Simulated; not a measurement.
**Molecular dynamics of H₁₀N₂Si₂**

Input file:

```yaml
crystal:
  periodic: [false, false, false]
  atoms:
    - { symbol: Si, position_ang: [-0.2866, -0.9322, 0.0683] }
    - { symbol: Si, position_ang: [0.6083, 0.9886, 1.568] }
    - { symbol: H, position_ang: [0.6339, -2.0265, -0.2642] }
    - { symbol: H, position_ang: [-0.9715, -1.5177, 1.2564] }
    - { symbol: "N", position_ang: [-1.7068, -0.5729, -0.8405] }
    - { symbol: H, position_ang: [0.9334, 0.8773, -0.2744] }
    - { symbol: "N", position_ang: [0.7775, 0.1782, -1.4037] }
    - { symbol: H, position_ang: [1.9938, 0.7738, 2.0178] }
    - { symbol: H, position_ang: [-0.1942, 0.7273, 2.7614] }
    - { symbol: H, position_ang: [0.4958, 2.4546, 1.4248] }
    - { symbol: H, position_ang: [-2.5688, -1.0149, -0.572] }
    - { symbol: H, position_ang: [-1.6604, -0.4655, -1.8378] }
    - { symbol: H, position_ang: [0.2971, 0.7051, -2.1238] }
    - { symbol: H, position_ang: [1.6486, -0.1752, -1.7804] }
magnetization:
  spin_polarized: true
basis:
  gaussian: { orbitals: "6-31G" }
hamiltonian:
  xc: revpbe
md:
  timestep: 0.5
  n_steps: 150
  ensemble: nve
  temperature: 600.0
  initial_velocities: maxwell_boltzmann
  seed: 922876
```

Launched with:

```bash
$ dft run input.yaml --threads 1 --pin off --max-ram 2048MiB --backend cpu --events-out ev --progress --plain --runs-dir out
```

It starts from a rough guess of a transition structure, not a stationary point.

Output, in part (one step line in 3, the closing report, with atoms numbered from 0):

```
md step     0: t =     0.00 fs  T =   600.0 K  F+E_penalty+E_count = -18888.47028581 eV  E_kin = 0.930672 eV  conserved = -18887.53961382 eV  (28 SCF iters)
md step     3: t =     1.50 fs  T =   673.0 K  F+E_penalty+E_count = -18888.58366744 eV  E_kin = 1.043863 eV  conserved = -18887.53980465 eV  (27 SCF iters)
md step     6: t =     3.00 fs  T =   887.9 K  F+E_penalty+E_count = -18888.91827128 eV  E_kin = 1.377250 eV  conserved = -18887.54102083 eV  (26 SCF iters)
md step     9: t =     4.50 fs  T =  1076.2 K  F+E_penalty+E_count = -18889.22212337 eV  E_kin = 1.669391 eV  conserved = -18887.55273254 eV  (27 SCF iters)
md step    12: t =     6.00 fs  T =   648.4 K  F+E_penalty+E_count = -18888.54041323 eV  E_kin = 1.005819 eV  conserved = -18887.53459379 eV  (25 SCF iters)
md step    15: t =     7.50 fs  T =   836.8 K  F+E_penalty+E_count = -18888.85165175 eV  E_kin = 1.297908 eV  conserved = -18887.55374382 eV  (26 SCF iters)
md step    18: t =     9.00 fs  T =   912.1 K  F+E_penalty+E_count = -18888.95956584 eV  E_kin = 1.414782 eV  conserved = -18887.54478428 eV  (27 SCF iters)
md step    21: t =    10.50 fs  T =   704.7 K  F+E_penalty+E_count = -18888.63393071 eV  E_kin = 1.093088 eV  conserved = -18887.54084278 eV  (29 SCF iters)
md step    24: t =    12.00 fs  T =   600.3 K  F+E_penalty+E_count = -18888.47072914 eV  E_kin = 0.931124 eV  conserved = -18887.53960516 eV  (27 SCF iters)
md step    27: t =    13.50 fs  T =   708.3 K  F+E_penalty+E_count = -18888.63780616 eV  E_kin = 1.098724 eV  conserved = -18887.53908224 eV  (26 SCF iters)
md step    30: t =    15.00 fs  T =  1030.7 K  F+E_penalty+E_count = -18889.14528178 eV  E_kin = 1.598785 eV  conserved = -18887.54649686 eV  (27 SCF iters)
md step    33: t =    16.50 fs  T =   971.8 K  F+E_penalty+E_count = -18889.06051294 eV  E_kin = 1.507377 eV  conserved = -18887.55313643 eV  (26 SCF iters)
md step    36: t =    18.00 fs  T =   781.4 K  F+E_penalty+E_count = -18888.74921938 eV  E_kin = 1.211996 eV  conserved = -18887.53722298 eV  (26 SCF iters)
md step    39: t =    19.50 fs  T =  1164.9 K  F+E_penalty+E_count = -18889.35796836 eV  E_kin = 1.806916 eV  conserved = -18887.55105241 eV  (26 SCF iters)
md step    42: t =    21.00 fs  T =  1044.9 K  F+E_penalty+E_count = -18889.16445678 eV  E_kin = 1.620823 eV  conserved = -18887.54363390 eV  (26 SCF iters)
md step    45: t =    22.50 fs  T =   816.4 K  F+E_penalty+E_count = -18888.80609159 eV  E_kin = 1.266336 eV  conserved = -18887.53975604 eV  (26 SCF iters)
md step    48: t =    24.00 fs  T =   817.9 K  F+E_penalty+E_count = -18888.80603364 eV  E_kin = 1.268638 eV  conserved = -18887.53739557 eV  (26 SCF iters)
md step    51: t =    25.50 fs  T =  1205.0 K  F+E_penalty+E_count = -18889.41356328 eV  E_kin = 1.869134 eV  conserved = -18887.54442924 eV  (26 SCF iters)
md step    54: t =    27.00 fs  T =  1363.0 K  F+E_penalty+E_count = -18889.67109741 eV  E_kin = 2.114124 eV  conserved = -18887.55697330 eV  (26 SCF iters)
md step    57: t =    28.50 fs  T =  1096.2 K  F+E_penalty+E_count = -18889.23413309 eV  E_kin = 1.700331 eV  conserved = -18887.53380241 eV  (26 SCF iters)
md step    60: t =    30.00 fs  T =  1476.6 K  F+E_penalty+E_count = -18889.84298350 eV  E_kin = 2.290436 eV  conserved = -18887.55254792 eV  (25 SCF iters)
md step    63: t =    31.50 fs  T =  1355.6 K  F+E_penalty+E_count = -18889.64876244 eV  E_kin = 2.102757 eV  conserved = -18887.54600507 eV  (26 SCF iters)
md step    66: t =    33.00 fs  T =   994.1 K  F+E_penalty+E_count = -18889.08020473 eV  E_kin = 1.541992 eV  conserved = -18887.53821320 eV  (26 SCF iters)
md step    69: t =    34.50 fs  T =   996.6 K  F+E_penalty+E_count = -18889.08358748 eV  E_kin = 1.545851 eV  conserved = -18887.53773643 eV  (26 SCF iters)
md step    72: t =    36.00 fs  T =  1361.5 K  F+E_penalty+E_count = -18889.66317519 eV  E_kin = 2.111826 eV  conserved = -18887.55134924 eV  (26 SCF iters)
md step    75: t =    37.50 fs  T =  1144.2 K  F+E_penalty+E_count = -18889.32226603 eV  E_kin = 1.774778 eV  conserved = -18887.54748766 eV  (26 SCF iters)
md step    78: t =    39.00 fs  T =   936.6 K  F+E_penalty+E_count = -18888.99556090 eV  E_kin = 1.452790 eV  conserved = -18887.54277070 eV  (26 SCF iters)
md step    81: t =    40.50 fs  T =  1159.0 K  F+E_penalty+E_count = -18889.34777176 eV  E_kin = 1.797735 eV  conserved = -18887.55003628 eV  (25 SCF iters)
md step    84: t =    42.00 fs  T =   988.4 K  F+E_penalty+E_count = -18889.07636532 eV  E_kin = 1.533085 eV  conserved = -18887.54328042 eV  (26 SCF iters)
md step    87: t =    43.50 fs  T =   791.4 K  F+E_penalty+E_count = -18888.76463257 eV  E_kin = 1.227551 eV  conserved = -18887.53708142 eV  (27 SCF iters)
md step    90: t =    45.00 fs  T =  1048.0 K  F+E_penalty+E_count = -18889.16566021 eV  E_kin = 1.625498 eV  conserved = -18887.54016223 eV  (28 SCF iters)
md step    93: t =    46.50 fs  T =  1466.6 K  F+E_penalty+E_count = -18889.82836453 eV  E_kin = 2.274929 eV  conserved = -18887.55343597 eV  (26 SCF iters)
md step    96: t =    48.00 fs  T =  1232.1 K  F+E_penalty+E_count = -18889.45380507 eV  E_kin = 1.911073 eV  conserved = -18887.54273224 eV  (25 SCF iters)
md step    99: t =    49.50 fs  T =  1159.3 K  F+E_penalty+E_count = -18889.33779024 eV  E_kin = 1.798180 eV  conserved = -18887.53961029 eV  (25 SCF iters)
md step   102: t =    51.00 fs  T =  1502.7 K  F+E_penalty+E_count = -18889.88316528 eV  E_kin = 2.330871 eV  conserved = -18887.55229418 eV  (25 SCF iters)
md step   105: t =    52.50 fs  T =  1315.5 K  F+E_penalty+E_count = -18889.58359858 eV  E_kin = 2.040449 eV  conserved = -18887.54314924 eV  (26 SCF iters)
md step   108: t =    54.00 fs  T =  1056.7 K  F+E_penalty+E_count = -18889.17687065 eV  E_kin = 1.639001 eV  conserved = -18887.53786917 eV  (26 SCF iters)
md step   111: t =    55.50 fs  T =  1178.8 K  F+E_penalty+E_count = -18889.36892828 eV  E_kin = 1.828477 eV  conserved = -18887.54045096 eV  (26 SCF iters)
md step   114: t =    57.00 fs  T =  1440.6 K  F+E_penalty+E_count = -18889.78540735 eV  E_kin = 2.234484 eV  conserved = -18887.55092338 eV  (25 SCF iters)
md step   117: t =    58.50 fs  T =  1224.4 K  F+E_penalty+E_count = -18889.44172521 eV  E_kin = 1.899187 eV  conserved = -18887.54253812 eV  (25 SCF iters)
md step   120: t =    60.00 fs  T =  1198.8 K  F+E_penalty+E_count = -18889.39964004 eV  E_kin = 1.859528 eV  conserved = -18887.54011247 eV  (25 SCF iters)
md step   123: t =    61.50 fs  T =  1539.3 K  F+E_penalty+E_count = -18889.94034744 eV  E_kin = 2.387668 eV  conserved = -18887.55267922 eV  (26 SCF iters)
md step   126: t =    63.00 fs  T =  1356.0 K  F+E_penalty+E_count = -18889.64622419 eV  E_kin = 2.103297 eV  conserved = -18887.54292731 eV  (26 SCF iters)
md step   129: t =    64.50 fs  T =  1136.4 K  F+E_penalty+E_count = -18889.29974811 eV  E_kin = 1.762750 eV  conserved = -18887.53699812 eV  (26 SCF iters)
md step   132: t =    66.00 fs  T =  1377.0 K  F+E_penalty+E_count = -18889.67697188 eV  E_kin = 2.135882 eV  conserved = -18887.54109038 eV  (26 SCF iters)
md step   135: t =    67.50 fs  T =  1716.8 K  F+E_penalty+E_count = -18890.21575050 eV  E_kin = 2.662890 eV  conserved = -18887.55286036 eV  (28 SCF iters)
md step   138: t =    69.00 fs  T =  1442.9 K  F+E_penalty+E_count = -18889.78232955 eV  E_kin = 2.238153 eV  conserved = -18887.54417670 eV  (26 SCF iters)
md step   141: t =    70.50 fs  T =  1327.7 K  F+E_penalty+E_count = -18889.59970555 eV  E_kin = 2.059445 eV  conserved = -18887.54026094 eV  (26 SCF iters)
md step   144: t =    72.00 fs  T =  1515.3 K  F+E_penalty+E_count = -18889.90422706 eV  E_kin = 2.350431 eV  conserved = -18887.55379559 eV  (26 SCF iters)
md step   147: t =    73.50 fs  T =  1098.9 K  F+E_penalty+E_count = -18889.24393285 eV  E_kin = 1.704534 eV  conserved = -18887.53939840 eV  (26 SCF iters)
md step   150: t =    75.00 fs  T =   919.7 K  F+E_penalty+E_count = -18888.96381406 eV  E_kin = 1.426564 eV  conserved = -18887.53725019 eV  (30 SCF iters)
Total energy: -18888.96386507 eV, -694.1566186417 hartree
Atom 0 at    -0.497684    -0.951988     0.491316 Å, force    -0.182637    -2.223354     1.074139 eV/Å
Atom 1 at     0.553722     0.749748     1.634274 Å, force     0.376965    -0.756320     1.799098 eV/Å
Atom 2 at     0.460833    -2.194848     0.094804 Å, force    -0.207352     1.006219     0.488753 eV/Å
Atom 3 at    -1.454714    -1.488241     1.639367 Å, force     0.806322     0.182013    -0.374522 eV/Å
Atom 4 at    -1.652782    -0.738602    -0.761107 Å, force    -0.816507     0.313558    -1.706662 eV/Å
Atom 5 at     0.958166     1.331017    -3.302551 Å, force     0.765377    -0.902064     2.835357 eV/Å
Atom 6 at     1.182336     0.893037    -2.313967 Å, force     1.089604    -1.044181    -0.396800 eV/Å
Atom 7 at     1.383359    -0.447477     2.348023 Å, force     0.084110     1.237252    -0.360898 eV/Å
Atom 8 at    -0.409703     0.993941     2.851271 Å, force     0.429498     0.388978    -0.726909 eV/Å
Atom 9 at     1.353737     2.003356     1.197168 Å, force    -0.235138    -0.575575     0.116845 eV/Å
Atom 10 at    -2.495447    -1.308919    -0.850153 Å, force     0.160381     0.280092     0.086199 eV/Å
Atom 11 at    -1.243227    -0.415883    -1.635902 Å, force    -0.381745     0.219892    -0.369845 eV/Å
Atom 12 at     1.765733    -0.131692    -2.400496 Å, force    -1.878058     4.147219     0.648222 eV/Å
Atom 13 at     1.314709     1.572621    -1.420694 Å, force    -0.010820    -2.273729    -3.112976 eV/Å
Dipole moment:     0.216228     0.195156    -0.534027 e Å
```

The run went to its last step. The conserved energy stayed within 1.3 meV per atom of its start (net change 0.17 meV per atom), so the integration is sound. The kinetic energy rose, since the run started high on the potential surface and went downhill. It ends in pieces (H3N + H7NSi2), so much of that is their flight and rotation, not heat. A run of 0.075 ps of so small a system gives no equilibrium averages. The orbitals were unrestricted but ended closed-shell. Limits of this set-up: no polarisation functions.

The planned step would form Si1–N7, Si2–H6 and break Si1–Si2, H6–N7. These pairs go: Si1–N7 2.13 → 3.75 Å, Si2–H6 1.87 → 4.99 Å, Si1–Si2 2.60 → 2.30 Å, H6–N7 1.34 → 1.10 Å. In the last frame they stand as before the step (other bonds may differ from the relaxed reactants and products). It ends as H3N + H7NSi2. Pairs count as bonded within 1.25 times the sum of covalent radii (0.12 Å more for H–H).

Last frame:

```xyz
14
Properties=species:S:1:pos:R:3
Si -0.498 -0.952 0.491
Si 0.554 0.750 1.634
H 0.461 -2.195 0.095
H -1.455 -1.488 1.639
N -1.653 -0.739 -0.761
H 0.958 1.331 -3.303
N 1.182 0.893 -2.314
H 1.383 -0.448 2.348
H -0.410 0.994 2.851
H 1.354 2.003 1.197
H -2.495 -1.309 -0.850
H -1.243 -0.416 -1.636
H 1.766 -0.132 -2.401
H 1.315 1.573 -1.421
```

Run time: 20 min on 1 thread of Arm Neoverse N1, on a shared host, peak memory 0.15 GiB.
